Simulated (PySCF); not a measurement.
The aim was a calculation of ethylene carbonate (C$_{3}$H$_{4}$O$_{3}$), singlet, at a GFN2-xTB geometry with PBE0/6-31G run with PySCF.

The PySCF input:
```python
from pyscf import gto, scf, dft

mol = gto.M(
    atom='''
O     2.02364805   -0.10196367   -0.02219553
C     0.84129222   -0.04238941   -0.00922736
O     0.02528031   -1.10906625    0.06015929
C    -1.32923011   -0.70405933    0.05664352
C    -1.25265770    0.83415051   -0.02832517
O     0.13529665    1.10097540   -0.06192051
H    -1.80468390   -1.05510197    0.97634301
H    -1.82913313   -1.15234299   -0.80606914
H    -1.71042935    1.23221471   -0.93778897
H    -1.68598012    1.32945573    0.84462318
''',
    basis='6-31g',
    verbose=4,
)

mf = dft.RKS(mol)
mf.xc = 'pbe0'
mf.max_cycle = 4
mf.kernel()
mf.analyze()
```

What the program printed (banner, timings and long lists left out):

```
MO #1   energy= -19.3090447920385  occ= 2
MO #2   energy= -19.3089933351504  occ= 2
MO #3   energy= -19.2001305545156  occ= 2
MO #4   energy= -10.4202761693337  occ= 2
MO #5   energy= -10.3236434710634  occ= 2
MO #6   energy= -10.3234823001886  occ= 2
MO #7   energy= -1.24058921919229  occ= 2
MO #8   energy= -1.1185071821138   occ= 2
MO #9   energy= -1.10475406585545  occ= 2
MO #10  energy= -0.834147118661753 occ= 2
MO #11  energy= -0.731103102750811 occ= 2
MO #12  energy= -0.649265411064133 occ= 2
MO #13  energy= -0.581633181317513 occ= 2
MO #14  energy= -0.548988999160509 occ= 2
MO #15  energy= -0.546223725518647 occ= 2
MO #16  energy= -0.475929364129906 occ= 2
MO #17  energy= -0.474738531949944 occ= 2
MO #18  energy= -0.448488026155335 occ= 2
MO #19  energy= -0.403946916008224 occ= 2
MO #20  energy= -0.402364507557372 occ= 2
MO #21  energy= -0.333483570751484 occ= 2
MO #22  energy= -0.32212853495624  occ= 2
MO #23  energy= -0.308789132744163 occ= 2
MO #24  energy= 0.0344780056891976 occ= 0
MO #25  energy= 0.0548733161099595 occ= 0
MO #26  energy= 0.0901879738193452 occ= 0
MO #27  energy= 0.102792491769391  occ= 0
MO #28  energy= 0.140403286855452  occ= 0
MO #29  energy= 0.156055555456622  occ= 0
MO #30  energy= 0.193146289720002  occ= 0
MO #31  energy= 0.200586365874249  occ= 0
 ** Mulliken pop on meta-lowdin orthogonal AOs  **
 ** Mulliken pop  **
 ** Mulliken atomic charges  **
charge of    0O =     -0.36292
charge of    1C =      0.54661
charge of    2O =     -0.32776
charge of    3C =     -0.03509
charge of    4C =     -0.03510
charge of    5O =     -0.32776
charge of    6H =      0.13550
charge of    7H =      0.13550
charge of    8H =      0.13550
charge of    9H =      0.13550
Dipole moment(X, Y, Z, Debye): -5.87945,  0.29623,  0.06450
```

Question: What went wrong, and how is it mended?

Answer: max_cycle is too small for the SCF. The run doesn't converge: `SCF not converged.`. Mend: leave the default of 50.
```diff
 mf.xc = 'pbe0'
-mf.max_cycle = 4
 mf.kernel()
```
The mended run converges to -341.88820 Eh.
